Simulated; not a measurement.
Task: Coulomb parameter of the 5d shell of the rhenium ion Re2+ in the model configuration [Xe] 4f14 5d4 6p1, as a second difference U = [E(n + 0.25) + E(n - 0.25) - 2 E(n)] / (0.25)^2 with all orbitals relaxed. "Bare": the charge of the atom changes with n. "Screened": the 6p shell takes up the change at fixed total charge, which measures U(5d,5d) + U(6p,6p) - 2 U(5d,6p). All-electron calculation, Dirac Kohn-Sham, PBEsol, spin-unpolarised, spherical densities, point nucleus; open shells are shared between the two j in proportion to 2j + 1. Program: a radial shooting solver on a logarithmic mesh with Libxc functionals. Estimate both.

Result: U(bare) = 11.282 eV, U(screened by 6p) = 1.804 eV.

Timing: 5 timed runs behind this took 0.29 to 0.32 s of wall time each (median 0.29 s), on one thread (processor not recorded).
